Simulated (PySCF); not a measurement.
C2H8AsGa, triplet, geometry from GFN2-xTB (such geometries of metal compounds can be far from the true shape) (a higher spin typed on purpose: for a closed-shell molecule this is an excited state); PySCF with TPSS/6-31G.

Starting point, a job that works:

PySCF was given this input:
```python
from pyscf import gto, scf, dft

mol = gto.Mole()
mol.atom = '''
    Ga    0.04607044   -1.27816835   -0.09954551
    C     2.09020801   -0.85300162   -0.67472776
    H     2.67853899   -1.77260718   -0.69303153
    H     2.52205301   -0.17678481    0.06648283
    H     2.14779882   -0.38424156   -1.65909832
    C    -0.44241958   -1.15311323    2.00659753
    H    -0.32130904   -2.12808353    2.48294604
    H    -1.46712377   -0.81260308    2.16806657
    H     0.24494264   -0.44661810    2.47728876
    As   -0.44759291    1.65780884   -0.23721794
    H    -1.89646500    1.25104063   -0.19566326
    H    -0.45278401    1.42211411   -1.72410683
'''
mol.basis = '6-31g'
mol.spin = 2
mol.verbose = 4
mol.build()

mf = dft.UKS(mol)
mf.xc = 'tpss'
mf.kernel()
mf.analyze()
```

It converges to -4240.89071 Eh.

Edit:
```diff
 mf.xc = 'tpss'
-mf.kernel()
-mf.analyze()
+mf.kernel
+print('E =', mf.e_tot)
```

Q: Predict the outcome of the edited job.

A: mf.kernel was named but not called. No SCF is run; the script ends without an error and prints an energy of 0.

Edit:
```diff
 mf.xc = 'tpss'
+mf.max_cycle = 4
 mf.kernel()
```

Q: What happens when this is run?

A: max_cycle is too small for the SCF. The run doesn't converge: `SCF not converged.`.

Edit:
```diff
 mol.basis = '6-31g'
-mol.spin = 2
+mol.spin = 3
 mol.build()
```

Q: Predict the outcome of the edited job.

A: spin was given the multiplicity 2S+1, but PySCF reads 2S. The program stops before any SCF cycle: `RuntimeError: Electron number 84 and spin 3 are not consistent`.

Edit:
```diff
 mol.spin = 2
+mol.max_memory = 4
 mol.build()
```

Q: What happens when this is run?

A: max_memory was typed in GB, but PySCF reads MB. The program accepts it and gives the same energy as the correct input, -4240.89071 Eh, so here the slip does no harm.
